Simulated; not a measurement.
Reactions of `CCC(C)=O`.

Gas-phase electronic energies from the program, PBE0-D4/def2-TZVP geometries. CCSD(T)/CBS adds triple-zeta CCSD(T) − MP2 to the extrapolated MP2 energy (def2 sets, frozen cores). This one scheme is used for every species. DFT in def2-TZVPP. B3LYP here is the variant with VWN-RPA as its local correlation; programs differ in this. Triplets are unrestricted, without spin–orbit coupling. Elements past krypton have def2 core potentials. For Ge, Sn outer-core shells are correlated without core-valence functions, which leaves a few kJ/mol of doubt a bond. Scalar relativity is left out up to krypton. One conformer a species, not always the lowest.

| reaction | B2PLYP (kcal/mol) | PBE-D4 (kcal/mol) | B3LYP-D4 (kcal/mol) |
| --- | --- | --- | --- |
| `CCC(C)=O` → `CCC=O` + `[CH2]` (triplet) | 109.4 | 113.5 | 110.2 |
| `CCC(C)=O` → `C=CCCO` | 22.5 | 22.7 | 22.1 |
| `CCC(C)=O` + `[CH3][SnH]([OH])[F]` → `CC[O][SnH]([CH3])[F]` + `CC=O` | 17.3 | 17.3 | 16.4 |
| `CCC(C)=O` + `[OH][GeH2][OH]` → `C[O][GeH2][OH]` + `CC(C)=O` | 13.2 | 13.4 | 12.4 |
| `CCC(C)=O` + H₂S → `CCC(=O)S` + CH₄ | -6.1 | -8.5 | -6.6 |
| `CCC(C)=O` → `C=COCC` | 22.8 | 22.7 | 22.1 |
| `CCC(C)=O` → `CC1(C)CO1` | 25.9 | 23.2 | 26.4 |
| `CCC(C)=O` → `CCCC=O` | 7.4 | 7.5 | 7.5 |
| `CCC(C)=O` + `S[SiH2]S` → `CS[SiH2]S` + `CCC=O` | 9.1 | 8.4 | 8.7 |
| `CCC(C)=O` + `C=COCO` → `C=COCOC` + `CC(C)=O` | 8.6 | 9.0 | 7.9 |

Question: Give the CCSD(T)/CBS values in the same order. (Best estimate.)

Answer: Computed: 112.0, 20.0, 18.0, 14.5, -4.6, 22.7, 24.2, 7.2, 9.2, 9.8 kcal/mol.

Largest T1 diagnostic: 0.014, for `CCC(=O)S`.

Wall-clock times of runs on species here (3 to 15 atoms): PBE-D4/def2-TZVPP single point (20 runs), 0.2 to 4.6 s each on 2 to 4 threads, plus one NVIDIA H100 GPU for 2 of the runs; PBE0-D4/def2-TZVP vibrational analysis (13 runs), 1.7 s to 2.9 min each on 2 to 4 threads. They ran on various AMD EPYC, Arm Neoverse and Intel Xeon processors (where recorded). Some hosts and some GPUs were shared with other jobs. The program was a development build.
